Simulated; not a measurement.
In XLVII, configuration 1s1 2s1 3s1 (not the ground configuration). All-electron calculation, Dirac Kohn-Sham, LDA (Slater exchange, Perdew-Wang correlation), spin-unpolarised, spherical densities, point nucleus. Program: a radial shooting solver on a logarithmic mesh with Libxc functionals.

Spin-orbit splittings of the eigenvalues, e(l+1/2) - e(l-1/2), with zeta = 2 splitting/(2l+1) and mean radii in bohr:

shell	occ.	splitting (eV)	zeta (eV)	<r> j=l-1/2	<r> j=l+1/2
2p	0	267.8	178.6	0.09822	0.1028
3d	0	23.37	9.350	0.2182	0.2206
4f	0	4.681	1.337	0.3802	0.3817

Time and hardware: the calculation behind this took 0.06 s of wall time on one thread of Arm Neoverse N1. The host was shared, so the time is rough.
